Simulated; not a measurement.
Reactions of C$_{8}$H$_{18}$O (`CCCCOCCCC`).

Computed with an electronic-structure code on PBE0-D4/def2-TZVP structures; ΔE is electronic, products minus reactants. CCSD(T)/CBS adds triple-zeta CCSD(T) − MP2 to the extrapolated MP2 energy (def2 sets, frozen cores). This one scheme is used for every species. DFT in def2-TZVPP. One conformer a species, not always the lowest.

```tsv
reaction	ωB97M-V (kJ/mol)	CCSD(T)/CBS(def2) (kJ/mol)
`CCCCOCCCC` + H₂S → `CCCS` + `CCCCOC`	12	12
`CCCCOCCCC` + `COC(=O)O` → `CCCOC(=O)OC` + `CCCCOC`	33	35
`CCCCOCCCC` + `CCCO` → `CCCCC(O)CC` + `CCCCO`	-48	-51
`CCCCOCCCC` + H–F → `CCCCF` + `CCCCO`	-3	6
`CCCCOCCCC` + H–F → `CCCF` + `CCCCOC`	33	45
`CCCCOCCCC` + CH₃NH₂ → `CCCNC` + `CCCCOC`	23	26
`CCCCOCCCC` + `CCCCN` → `CCCCNCCCC` + `CCCCO`	-12	-14
```

Largest T1 diagnostic: 0.014, for `COC(=O)O`.

Wall times of runs on species here: PBE0-D4/def2-TZVP vibrational analysis (9 runs), 1.2 s to 3.7 min each. They ran on 2 to 4 threads of various AMD EPYC, Arm Neoverse and Intel Xeon processors (where recorded). Some shared hosts; development build.
